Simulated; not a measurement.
C9H24Si9, a nanocrystal cut from wurtzite SiC (hydrogen-capped), 42 atoms. Hardware: 2 threads of AMD EPYC 7R13 on a shared host and a share (18 GiB) of an NVIDIA H100 80GB HBM3.

Correlated methods freeze 54 core orbitals. Single mean-field runs in def2-SVP, def2-TZVP are fitted with def2-universal-jkfit.

(1) How many basis functions does each of these runs have, and roughly what does it cost? B3LYP-D4/6-31G, charge 0 singlet, energy; B2PLYP/def2-TZVP, charge 0 singlet, energy and forces, from earlier orbitals; PBE-D4/def2-TZVP, charge -1 doublet at the geometry of the charge 0 singlet, energy, from earlier orbitals; r2SCAN-D4/def2-TZVP, charge 0 singlet, energy and forces, from earlier orbitals; PBE-D4/def2-TZVP, charge 0 singlet, energy, from earlier orbitals; PBE-D4/def2-SVP, charge 0 singlet, energy, from earlier orbitals; RPA@PBE/def2-SVP, charge 0 singlet, energy, from earlier orbitals; PBE-D4/def2-TZVP, charge 1 doublet at the geometry of the charge 0 singlet, energy, from earlier orbitals; PBE0-D4/def2-TZVP, charge 1 doublet at the geometry of the charge 0 singlet, energy; HF/STO-3G, charge 0 singlet, energy; PBE-D4/def2-SVP, charge 1 doublet, relaxation, 8 steps; PBE0-D4/def2-TZVP, charge -1 doublet at the geometry of the charge 0 singlet, energy.

## Answers

(1) Other jobs shared the machine, so times can vary by a factor of up to 3.

| run | functions | fitting or Cholesky vectors | wall time | peak host memory (GiB) |
| --- | --- | --- | --- | --- |
| PBE-D4/def2-SVP, charge 0 singlet, energy, from earlier orbitals | 408 | 2259 | 10 s | 0.85 |
| HF/STO-3G, charge 0 singlet, energy | 150 | 1931 | 11 s | 0.81 |
| RPA@PBE/def2-SVP, charge 0 singlet, energy, from earlier orbitals | 408 | 4055 | 13 s | 2.5 |
| B3LYP-D4/6-31G, charge 0 singlet, energy | 246 | 3171 | 14 s | 0.98 |
| PBE-D4/def2-TZVP, charge 0 singlet, energy, from earlier orbitals | 756 | 2259 | 16 s | 1.1 |
| PBE-D4/def2-TZVP, charge -1 doublet at the geometry of the charge 0 singlet, energy, from earlier orbitals | 756 | 2259 | 18 s | 1.4 |
| r2SCAN-D4/def2-TZVP, charge 0 singlet, energy and forces, from earlier orbitals | 756 | 2259 | 19 s | 1.1 |
| PBE0-D4/def2-TZVP, charge -1 doublet at the geometry of the charge 0 singlet, energy | 756 | 2259 | 20 s | 1.4 |
| B2PLYP/def2-TZVP, charge 0 singlet, energy and forces, from earlier orbitals | 756 | 2259 | 28 s | 7.2 |
| PBE-D4/def2-TZVP, charge 1 doublet at the geometry of the charge 0 singlet, energy, from earlier orbitals | 756 | 2259 | 50 s | 1.4 |
| PBE0-D4/def2-TZVP, charge 1 doublet at the geometry of the charge 0 singlet, energy | 756 | 2259 | 57 s | 1.4 |
| PBE-D4/def2-SVP, charge 1 doublet, relaxation, 8 steps | 408 | 2259 | 63 s | 0.97 |
